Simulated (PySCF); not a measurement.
**Spinor energies of Po⁵⁷⁺ (polonium, charge +57)**

Start: [Ar] 3d9; 3d3/2 filled at m_j = -1/2, +1/2, +3/2; 3d5/2 filled at m_j = -5/2, -3/2, -1/2, +1/2, +3/2, +5/2. Calculated with PySCF 2.14 in an even-tempered Gaussian basis (15 s from 17 bohr⁻², ratio 2.8; 13 p from 22 bohr⁻², ratio 2.8; 8 d from 22 bohr⁻², ratio 2.8; 3 f from 80 bohr⁻², ratio 3): generalised Hartree-Fock with the X2C-1e Hamiltonian and a Gaussian nucleus; one run each with spin-orbit coupling (SO) screened by Boettger's factors, then bare. This is a chosen level, not necessarily the ground level.

```json
{"spinor shell": "1s1/2", "electrons": "2", "ε, screened SO (eV)": "-97113.2", "ε, bare SO (eV)": "-97111.2", "weight of nominal j (bare SO)": "1.000", "rms radius, bare SO (bohr)": "0.0175"}
{"spinor shell": "2s1/2", "electrons": "2", "ε, screened SO (eV)": "-20471.0", "ε, bare SO (eV)": "-20470.6", "weight of nominal j (bare SO)": "1.000", "rms radius, bare SO (bohr)": "0.0704"}
{"spinor shell": "2p1/2", "electrons": "2", "ε, screened SO (eV)": "-19803.0", "ε, bare SO (eV)": "-19858.7", "weight of nominal j (bare SO)": "1.000", "rms radius, bare SO (bohr)": "0.0592"}
{"spinor shell": "2p3/2", "electrons": "4", "ε, screened SO (eV)": "-17332.0", "ε, bare SO (eV)": "-17316.6", "weight of nominal j (bare SO)": "1.000", "rms radius, bare SO (bohr)": "0.0679"}
{"spinor shell": "3s1/2", "electrons": "2", "ε, screened SO (eV)": "-7396.5", "ε, bare SO (eV)": "-7396.4", "weight of nominal j (bare SO)": "1.000", "rms radius, bare SO (bohr)": "0.176"}
{"spinor shell": "3p1/2", "electrons": "2", "ε, screened SO (eV)": "-7100.8", "ε, bare SO (eV)": "-7114.0", "weight of nominal j (bare SO)": "1.000", "rms radius, bare SO (bohr)": "0.167"}
{"spinor shell": "3p3/2", "electrons": "4", "ε, screened SO (eV)": "-6509.8", "ε, bare SO (eV)": "-6506.1", "weight of nominal j (bare SO)": "1.000", "rms radius, bare SO (bohr)": "0.184"}
{"spinor shell": "3d3/2", "electrons": "3", "ε, screened SO (eV)": "-6071.6", "ε, bare SO (eV)": "-6082.6", "weight of nominal j (bare SO)": "1.000", "rms radius, bare SO (bohr)": "0.158"}
{"spinor shell": "3d5/2", "electrons": "6", "ε, screened SO (eV)": "-5945.6", "ε, bare SO (eV)": "-5939.1", "weight of nominal j (bare SO)": "1.000", "rms radius, bare SO (bohr)": "0.163"}
```

| quantity | screened SO | bare SO |
| --- | --- | --- |
| E (hartree) | -19462.20450 | -19464.30790 |
| M_J | 3/2 | 3/2 |
| ⟨J²⟩ | 3.750 | 3.750 |
| ⟨L²⟩ | 6.108 | 6.115 |
| ⟨S²⟩ | 0.858 | 0.865 |

Each row is a mean over spinors that exchange with the open shell spreads.

Breit and QED terms are absent; they matter most for the inner s and p1/2 levels.

Densities and radii are taken from the X2C orbitals without a picture-change correction, which distorts them close to the nucleus.
